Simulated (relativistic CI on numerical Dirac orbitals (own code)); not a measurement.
# Electric-dipole lines of Sg47+

These numbers are calculated, not measured: Dirac-Coulomb-Breit CI, separate exchange-only KLI orbitals for each configuration, a model potential for QED, unscaled Slater integrals (own radial code, finite nucleus).

CI space (outside the closed core [Ar] 3d10): 4s2.4p6.4d10.4f13, 4s2.4p6.4d9.4f14, 4s2.4p6.4d10.4f12.5s, 4s2.4p6.4d10.4f11.5s2, 4s2.4p6.4d10.4f12.5p, 4s2.4p5.4d10.4f14, 4s2.4p6.4d10.4f11.5s.5p, 4s2.4p6.4d10.4f12.5d, 4s2.4p6.4d9.4f13.5s, 4s2.4p6.4d10.4f11.5p2, 4s2.4p6.4d9.4f12.5s2, 4s.4p6.4d10.4f14, 4s2.4p6.4d8.4f14.5s, 4s2.4p6.4d10.4f12.5f, 4s2.4p6.4d9.4f13.5p, 4s2.4p6.4d8.4f14.5p. Levels of other configurations are missing.

| λ vac (nm) | Lower | Upper | A (s⁻¹) | gf | Branching (%) |
| --- | --- | --- | --- | --- | --- |
| 2.2829 | 4s2.4p6.4d10.4f13 2F°_5/2 [2] | 4s2.4p6.4d9.4f14 2D_3/2 [52] | 6.44e+12 | 2.01e+00 | 100.0 |
| 2.5683 | 4s2.4p6.4d10.4f12.5s 2H_11/2 [4] | 4s2.4p6.4d9.4f13.5s 2G°_9/2 [192] | 6.59e+12 | 6.52e+00 | 95.5 |
| 2.5706 | 4s2.4p6.4d10.4f12.5s 4H_13/2 [3] | 4s2.4p6.4d9.4f13.5s 4G°_11/2 [181] | 6.35e+12 | 7.55e+00 | 93.3 |
| 2.5749 | 4s2.4p6.4d10.4f12.5s 2F_7/2 [6] | 4s2.4p6.4d9.4f13.5s 2D°_5/2 [193] | 4.61e+12 | 2.75e+00 | 84.0 |
| 2.5758 | 4s2.4p6.4d10.4f12.5s 4F_9/2 [5] | 4s2.4p6.4d9.4f13.5s 4D°_7/2 [188] | 4.24e+12 | 3.37e+00 | 78.9 |
| 2.6135 | 4s2.4p6.4d10.4f13 2F°_7/2 [1] | 4s2.4p6.4d9.4f14 2D_5/2 [33] | 4.18e+12 | 2.57e+00 | 96.1 |
| 2.6650 | 4s2.4p6.4d10.4f12.5s 2D_5/2 [7] | 4s2.4p6.4d9.4f13.5s 2D°_5/2 [168] | 3.40e+12 | 2.17e+00 | 90.6 |
| 2.6780 | 4s2.4p6.4d10.4f12.5s 2F_7/2 [6] | 4s2.4p6.4d9.4f13.5s 2F°_7/2 [155] | 2.46e+12 | 2.12e+00 | 91.6 |
| 2.6799 | 4s2.4p6.4d10.4f12.5s 4F_9/2 [5] | 4s2.4p6.4d9.4f13.5s 4F°_9/2 [150] | 2.60e+12 | 2.79e+00 | 93.4 |
| 2.6854 | 4s2.4p6.4d10.4f12.5s 4H_13/2 [3] | 4s2.4p6.4d9.4f13.5s 4H°_13/2 [146] | 1.13e+12 | 1.72e+00 | 91.2 |
| 3.5020 | 4s2.4p6.4d10.4f12.5p 2I°_13/2 [28] | 4s2.4p6.4d10.4f12.5d 2I_13/2 [140] | 1.98e+12 | 5.11e+00 | 59.4 |
| 3.5050 | 4s2.4p6.4d10.4f12.5p 2G°_9/2 [30] | 4s2.4p6.4d10.4f12.5d 2H_11/2 [142] | 2.61e+12 | 5.76e+00 | 76.7 |
| 3.5210 | 4s2.4p6.4d10.4f12.5p 2H°_9/2 [38] | 4s2.4p6.4d10.4f12.5d 2I_11/2 [186] | 2.96e+12 | 6.61e+00 | 88.1 |
| 3.5257 | 4s2.4p6.4d10.4f12.5p 4I°_11/2 [35] | 4s2.4p6.4d10.4f12.5d 4K_13/2 [176] | 3.33e+12 | 8.69e+00 | 97.9 |
| 3.5298 | 4s2.4p6.4d10.4f12.5p 2I°_13/2 [28] | 4s2.4p6.4d10.4f12.5d 2K_15/2 [136] | 3.34e+12 | 9.99e+00 | 98.1 |
| 3.5515 | 4s2.4p6.4d10.4f12.5p 4G°_11/2 [27] | 4s2.4p6.4d10.4f12.5d 4F_9/2 [135] | 2.45e+12 | 4.64e+00 | 88.1 |
| 4.0628 | 4s2.4p6.4d10.4f12.5s 2I_13/2 [18] | 4s2.4p6.4d10.4f12.5p 2I°_13/2 [86] | 1.31e+12 | 4.54e+00 | 63.1 |
| 4.0761 | 4s2.4p6.4d10.4f12.5s 4H_13/2 [3] | 4s2.4p6.4d10.4f12.5p 4H°_13/2 [58] | 1.25e+12 | 4.35e+00 | 62.1 |
| 4.0792 | 4s2.4p6.4d10.4f12.5s 2H_11/2 [4] | 4s2.4p6.4d10.4f12.5p 4G°_11/2 [60] | 6.38e+11 | 1.91e+00 | 31.5 |
| 4.0828 | 4s2.4p6.4d10.4f12.5s 4F_9/2 [5] | 4s2.4p6.4d10.4f12.5p 4G°_11/2 [60] | 1.14e+12 | 3.43e+00 | 56.5 |
| 4.0871 | 4s2.4p6.4d10.4f12.5s 2I_11/2 [19] | 4s2.4p6.4d10.4f12.5p 2I°_11/2 [84] | 1.47e+12 | 4.41e+00 | 74.3 |
| 4.0880 | 4s2.4p6.4d10.4f12.5s 2D_5/2 [7] | 4s2.4p6.4d10.4f12.5p 2F°_7/2 [63] | 1.80e+12 | 3.61e+00 | 88.3 |
| 4.0919 | 4s2.4p6.4d10.4f12.5s 4H_11/2 [10] | 4s2.4p6.4d10.4f12.5p 4H°_11/2 [69] | 8.18e+11 | 2.46e+00 | 40.8 |
| 4.0920 | 4s2.4p6.4d10.4f12.5s 4H_9/2 [11] | 4s2.4p6.4d10.4f12.5p 4H°_11/2 [69] | 8.73e+11 | 2.63e+00 | 43.6 |
| 4.0942 | 4s2.4p6.4d10.4f12.5s 4P_5/2 [16] | 4s2.4p6.4d10.4f12.5p 4D°_7/2 [83] | 1.81e+12 | 3.63e+00 | 88.8 |
| 4.0997 | 4s2.4p6.4d10.4f12.5s 2F_7/2 [15] | 4s2.4p6.4d10.4f12.5p 4G°_9/2 [77] | 1.19e+12 | 2.99e+00 | 58.5 |
| 4.1038 | 4s2.4p6.4d10.4f12.5s 2H_11/2 [4] | 4s2.4p6.4d10.4f12.5p 4H°_13/2 [58] | 7.57e+11 | 2.68e+00 | 37.7 |
| 4.1132 | 4s2.4p6.4d10.4f12.5s 4F_9/2 [5] | 4s2.4p6.4d10.4f12.5p 2G°_9/2 [56] | 1.05e+12 | 2.65e+00 | 54.4 |
| 4.1135 | 4s2.4p6.4d10.4f12.5s 2G_9/2 [13] | 4s2.4p6.4d10.4f12.5p 2H°_9/2 [74] | 1.10e+12 | 2.78e+00 | 56.1 |
| 4.1175 | 4s2.4p6.4d10.4f12.5s 2G_9/2 [13] | 4s2.4p6.4d10.4f12.5p 2I°_11/2 [72] | 1.55e+12 | 4.72e+00 | 77.4 |
| 4.1198 | 4s2.4p6.4d10.4f12.5s 2F_7/2 [6] | 4s2.4p6.4d10.4f12.5p 2D°_5/2 [59] | 1.77e+12 | 2.71e+00 | 95.8 |
| 4.1209 | 4s2.4p6.4d10.4f12.5s 4H_9/2 [11] | 4s2.4p6.4d10.4f12.5p 4G°_9/2 [68] | 1.03e+12 | 2.63e+00 | 54.4 |
| 4.1268 | 4s2.4p6.4d10.4f12.5s 2F_7/2 [6] | 4s2.4p6.4d10.4f12.5p 2F°_7/2 [57] | 1.25e+12 | 2.55e+00 | 67.2 |
| 4.1272 | 4s2.4p6.4d10.4f12.5s 2H_9/2 [23] | 4s2.4p6.4d10.4f12.5p 2I°_11/2 [91] | 1.98e+12 | 6.07e+00 | 99.4 |
| 4.1276 | 4s2.4p6.4d10.4f12.5s 4H_13/2 [3] | 4s2.4p6.4d10.4f12.5p 4I°_15/2 [53] | 1.99e+12 | 8.11e+00 | 100.0 |
| 4.1291 | 4s2.4p6.4d10.4f12.5s 4H_11/2 [10] | 4s2.4p6.4d10.4f12.5p 4I°_13/2 [67] | 1.98e+12 | 7.07e+00 | 99.6 |
| 4.1312 | 4s2.4p6.4d10.4f12.5s 2F_7/2 [6] | 4s2.4p6.4d10.4f12.5p 2G°_9/2 [56] | 7.68e+11 | 1.97e+00 | 40.0 |
| 4.1377 | 4s2.4p6.4d10.4f12.5s 2H_11/2 [4] | 4s2.4p6.4d10.4f12.5p 4G°_11/2 [55] | 7.90e+11 | 2.43e+00 | 41.6 |
| 4.1414 | 4s2.4p6.4d10.4f12.5s 4F_9/2 [5] | 4s2.4p6.4d10.4f12.5p 4G°_11/2 [55] | 8.60e+11 | 2.65e+00 | 45.3 |
| 4.1428 | 4s2.4p6.4d10.4f12.5s 2H_11/2 [4] | 4s2.4p6.4d10.4f12.5p 2G°_9/2 [54] | 1.67e+12 | 4.30e+00 | 93.8 |
| 4.1455 | 4s2.4p6.4d10.4f12.5s 4H_9/2 [11] | 4s2.4p6.4d10.4f12.5p 4G°_7/2 [66] | 1.46e+12 | 3.01e+00 | 80.9 |
| 4.1457 | 4s2.4p6.4d10.4f12.5s 2I_13/2 [18] | 4s2.4p6.4d10.4f12.5p 2K°_15/2 [80] | 1.96e+12 | 8.09e+00 | 100.0 |
| 4.1600 | 4s2.4p6.4d10.4f12.5s 2I_11/2 [19] | 4s2.4p6.4d10.4f12.5p 2H°_9/2 [79] | 1.67e+12 | 4.34e+00 | 93.6 |
| 6.6106 | 4s2.4p6.4d10.4f12.5p 4I°_15/2 [53] | 4s2.4p6.4d10.4f12.5d 4K_17/2 [199] | 7.50e+11 | 8.85e+00 | 99.8 |
| 12.333 | 4s2.4p6.4d10.4f12.5s 4H_13/2 [3] | 4s2.4p6.4d10.4f12.5p 4G°_11/2 [27] | 5.19e+10 | 1.42e+00 | 73.8 |

Terms are leading LS components. Brackets give the number of a level in order of energy, since labels repeat. The list gives strong lines, with weight on those to low levels, without lines whose two gauges differ by over a factor of 2.5, among the lowest 200 of 1770 levels, so that lines to higher ones, which can be the strongest, are missing. Levels whose partners in the same complex of configurations lie outside the list can be far off, and so can their lines. Rates are taken at the computed energies, electric ones in the length gauge.

At this charge energies of transitions that change n are usually good to better than 1 %, and those within a shell (Δn = 0) to a few per cent.

(1) From the table, what is the radiative lifetime of 4s2.4p6.4d10.4f12.5p 4H°_13/2?

## Answers

(1) The listed rates from this level add up to about 2.00e+12 s⁻¹, 100 % of its decay; with all channels τ = 4.98e-13 s.

LS names give the leading component of a level, which can be under half, so a name can repeat, a term be missing and a line seem to break the LS rules.

The calculation behind this took 1.1 s on one thread (processor not recorded).
